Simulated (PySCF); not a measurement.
C5H9NOSi.
SMILES: `CO[SiH2]N1C=CC=C1`

Computed with TDDFT wB97X-D/def2-SVPD, vertical, gas phase, core orbitals frozen in the response (PySCF 2.14.0, density-fitted response routines). The structure is a single GFN2-xTB conformer in the gas phase; no vibrational or solvent corrections. Torsions of this conformer, `[CH3:1][O:2][SiH2:3][n:4]1[cH:5][cH:6][cH:7][cH:8]1`: C1–O2–Si3–N4 61°, O2–Si3–N4–C5 24°.

Each state is given a Gaussian of 0.3 eV full width at half maximum, with ε(max) = 2.175×10⁸ f / Δν̃ (Δν̃ the width in cm⁻¹). The width is an assumption, not a result. The curve ends short of the highest state used, and states not computed would add to its high-energy end.

```
λ (nm)  ε (L mol⁻¹ cm⁻¹)
 178.8              2026
 179.5              2316
 180.3              2961
 181.0              3754
 181.7              4700
 182.4              5724
 183.2              6886
 183.9              7804
 184.6              8563
 185.3              9124
 186.1              9509
 186.8              9642
 187.5              9624
 188.3              9473
 189.0              9269
 189.7              9024
 190.4              8748
 191.2              8392
 191.9              8036
 192.6              7635
 193.3              7189
 194.1              6641
 194.8              6152
 195.5              5683
 196.2              5261
 197.0              4866
 197.7              4609
 198.4              4436
 199.2              4327
 199.9              4286
 200.6              4267
 201.3              4242
 202.1              4175
 202.8              4061
 203.5              3885
 204.2              3646
 205.0              3306
 205.7              2963
 206.4              2597
 207.2              2172
 207.9              1812
 208.6              1479
 209.3              1180
 210.1               887
 210.8               675
 211.5               503
 212.2               367
 213.0               249
 213.7               174
 214.4               119
 215.2                76
 215.9                50
 216.6                32
 217.3                20
 218.1                12
 218.8                 7
```

Question: Locate the maxima and give the states behind the curve.

Answer: 187 nm (6.63 eV), ε about 9700, made up of S3 (25%) and S4 (74%) (ε in L mol⁻¹ cm⁻¹; maxima over ε = 5, shares over 10%). The states used: S1 6.12 eV (f 0.041); S2 6.35 eV (f 0.014); S3 6.46 eV (f 0.061); S4 6.69 eV (f 0.089); S5 7.17 eV (f 0.029); S6 7.24 eV (f 0.065); S7 7.42 eV (f 0.0070); S8 7.53 eV (f 0.016).

Question: On this curve, what absorbance would a 10⁻³ mol/L sample give at 193 nm over a 1 cm path?

Answer: 193 nm is 6.424 eV, where ε is about 7400 L mol⁻¹ cm⁻¹, so A = ε c l ≈ 7.4 (Beer–Lambert, with the gas-phase spectrum and the assumed width).

Question: What would ε be at 6.63 eV, the highest of these maxima, with half the width (0.15 eV)?

Answer: About 11000 L mol⁻¹ cm⁻¹ against 9650, a factor of about 1.1; a lone state at its own centre would give exactly 2.

Question: Coming from long wavelengths, where does ε first pass 100 L mol⁻¹ cm⁻¹?

Answer: At about 215 nm (5.78 eV), 0.34 eV below S1.

On one thread of an Arm Neoverse N1, shared host with 64 logical CPUs at a one-minute load of 62, this took 1.7 min wall and 1.1 GiB of memory at its peak.
